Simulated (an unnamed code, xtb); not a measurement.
One start relaxed at several levels (xtb for GFN2-xTB, else the unnamed code in def2-TZVP; the unnamed code runs unrestricted): GaO4, start arrangement: zigzag chain, atoms in the order Ga-O-O-O-O.

```xyz
5

Ga    -0.7715    -1.8835    -1.5582
O     -0.4167    -0.5110    -1.1745
O      0.0154    -0.2153     0.1977
O      0.3703     1.1571     0.5814
O      0.8024     1.4528     1.9535
```
Charge 0, spin multiplicity 2.

Bonds are judged by distance (1.2 times the sum of covalent radii, 1.32 for bridging hydrogen, 1.5 where pieces are held stiffly; atoms across a flat four-ring of two O, N, S or halogen bridges, and doubly bridged s-block atoms, are not joined).

The multiplicity alone is fixed; the levels may sit in different spatial states.

```tsv
level	first stationary point	lowering from it (kcal/mol)	final structure	point group	Ga–O bonds (Å)	O–O bonds (Å)	lowest mode (cm⁻¹)	rough cost (core-s, shared machine)
GFN2-xTB	minimum	0.0	network as at the start; a bent chain Ga–O–O–O–O	Cs	1.780	1.256 to 1.447	80	-
PBE-D3(BJ)	very flat minimum (lowest mode 6i cm⁻¹; its symmetry is not resolved)	0.0	?	Cs	?	?	6i	200
```

Problem. Estimate the withheld PBE-D3(BJ) entries.

Solution. 
- PBE-D3(BJ), final structure: complex of GaO2 + O2 (closest contact O···O 1.8 Å)
- PBE-D3(BJ), Ga–O bonds (Å): 1.891
- PBE-D3(BJ), O–O bonds (Å): 1.226 to 1.345

The multiplicity was held at 2; other spin states were not compared, and one may lie lower.
GFN2-xTB: Another start of this set ends 19.4 kcal/mol lower at this level (O1O[O][Ga][O]1; C2v).
GFN2-xTB: This xTB method has no spin polarisation; the multiplicity only sets the occupations.
PBE-D3(BJ): Another start of this set ends 27.6 kcal/mol lower at this level ([O][Ga]1[O]O[O]1; C2v).
PBE-D3(BJ): At the end point <S²> = 0.79.
PBE-D3(BJ): Which piece holds the spin is not read from the run.
